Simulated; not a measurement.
Input file:

```yaml
crystal:
  periodic: [false, false, false]
  atoms:
    - { symbol: Si, position_ang: [0.1396, -0.1981, 0.0478] }
    - { symbol: H, position_ang: [-1.4539, 0.2004, -0.8574] }
    - { symbol: "N", position_ang: [0.3505, 1.1855, -0.8269] }
    - { symbol: H, position_ang: [-0.9271, 0.9614, -1.191] }
    - { symbol: O, position_ang: [0.7007, -1.6603, -0.3194] }
    - { symbol: O, position_ang: [-0.161, -0.2961, 1.6495] }
    - { symbol: H, position_ang: [1.2102, 1.7212, -0.9143] }
    - { symbol: H, position_ang: [0.6263, -2.385, 0.3011] }
    - { symbol: H, position_ang: [-0.4853, 0.4711, 2.1106] }
basis:
  gaussian: { orbitals: def2-SVP }
hamiltonian:
  xc: b3lyp
  dispersion: d4
relax:
  f_tol: 0.15
  max_steps: 25
  restrain:
    - { distance: [3, 1], at: 0.62, k: 30.0 }
    - { distance: [0, 1], at: 2.72, k: 30.0 }
    - { distance: [3, 2], at: 2.32, k: 30.0 }
```

Launched with:

```bash
$ dft run input.yaml --threads 2 --pin off --max-ram 3072MiB --backend cpu --events-out ev --progress --plain --runs-dir out
```

Hardware: 2 threads of AMD EPYC 9R45 96-Core Processor (Zen 5), on a shared host.

Task: Roughly how long does this run take, and how much memory?

Result: 9.9 s, with a peak of 0.18 GiB, for 14 ionic steps.
